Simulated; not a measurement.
Basis-set extrapolation for C$_{2}$H$_{6}$BFSi (`B[C@@H]1C[Si@@H]1F`) (PBE0-D4/def2-TZVP geometry, frozen core). Multiplicity 1, RHF reference.

|  | def2-TZVPP | def2-QZVPP |
| --- | --- | --- |
| HF | -492.390413 | -492.409257 |
| MP2 correlation | -0.808247 | -0.869170 |
| CCSD(T) correlation | -0.880418 | not run |

Energies in hartree. Use E(X) = E(∞) + A·exp(−7.88·√X) for Hartree–Fock and E(X) = E(∞) + B·X^(−2.97) for correlation, with X = 3 and 4, and add CCSD(T) minus MP2 of the smaller set to the MP2 limit.

Question: What is the CCSD(T) energy at the basis-set limit?

Answer: HF limit: -492.409257 + (-0.018844) × 0.13774 = -492.41185. MP2 limit: -0.869170 + (-0.060923) × 0.74074 = -0.91430. Higher-order term: -0.880418 − (-0.808247) = -0.07217. Total: -493.39832 hartree, 334.7 kJ/mol below CCSD(T)/def2-TZVPP.

Wall-clock times of runs on this molecule (11 atoms): PBE0-D4/def2-TZVPP single point, 4.6 s; CCSD(T)/def2-TZVPP single point, 3.3 min. They ran on 4 threads of Arm Neoverse N1. The hosts were shared, and the program was a development build.
